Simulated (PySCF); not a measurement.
aluminum atom (Al), doublet. Base run: BLYP/6-31G (PySCF).

Geometry (Å):
```xyz
1

Al     0.0000     0.0000     0.0000
```
Charge 0, spin multiplicity 2.
Orbitals are unrestricted.
All else is at PySCF's defaults.
Base energy -242.35065 Eh.

The base run was repeated with changes; each row names its change, and settings that it needs were set with it.

| change | ΔE vs base (kcal/mol) | <S^2> | SCF cycles | outcome |
|---|---|---|---|---|
| base | 0.000 | 0.750 | 6 | converged |
| charge = 0; multiplicity = 4 | 88.9 | 3.750 | 6 | converged |
| charge = -1; multiplicity = 1 | - | - | 50 | not converged |
| charge = 1; multiplicity = 1 | 135.1 | 0.000 | 5 | converged |
| charge = 0; multiplicity = 4; reference = restricted open-shell | 88.9 | 3.750 | 5 | converged |
| reference = restricted open-shell | 0.001 | 0.750 | 6 | converged |
| charge = 1; multiplicity = 3 | 244.4 | 2.000 | 6 | converged |
| charge = 0; multiplicity = 6 | 1848.2 | 8.750 | 9 | converged |
| charge = 2; multiplicity = 2 | 570.2 | 0.750 | 5 | converged |

Open shells are given as the SCF converged; they aren't shown to be the lowest states, and a large step between rows can be another state.

All states are at the same geometry, so the differences are vertical. Another spin state of an ion may lie lower. Anions depend strongly on diffuse functions, and one that lies above the neutral species isn't bound at this level. A row whose <S^2> is well above S(S+1) is a mixture of spin states.
